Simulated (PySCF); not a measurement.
## Diatomics with 116 electrons

PBE0 in PySCF with def2-SVP on every atom (core potentials on Tl, Pb, Bi, At), for the lowest determinant that a PBE0 search found; no spin–orbit coupling. All have 116 electrons, 10 of them in the valence shells, and the same state, a singlet (closed shell). For ions De leads to the atom and ion picked by measured ionisation energies and electron affinities.

```csv
species,difference of nuclear charges,Re (Å),ωe (cm⁻¹),k (mdyn/Å),De (eV),dissociates to,Mayer bond order
TlBr,46,2.668,195,1.27,4.01,Tl + Br,0.99
PbSe,48,2.421,294,2.95,4.22,Pb + Se,2.34
GaAt,54,2.678,197,1.18,3.55,Ga + At,1.15
PbBr⁺,47,2.517,261,2.30,n/a,Pb⁺ + Br,1.47
BiSe⁺,49,2.357,334,3.81,n/a,Bi⁺ + Se,2.70
GeAt⁺,53,2.493,272,2.38,n/a,Ge⁺ + At,1.90
```

Question: Which member of the whole set has the stiffest bond, and how does it compare with the softest?

Answer: BiSe⁺ with k = 3.81 mdyn/Å, 3.2 times that of GaAt.

These are scalar-relativistic numbers at best; spin–orbit coupling would shift them, the dissociation energy most.
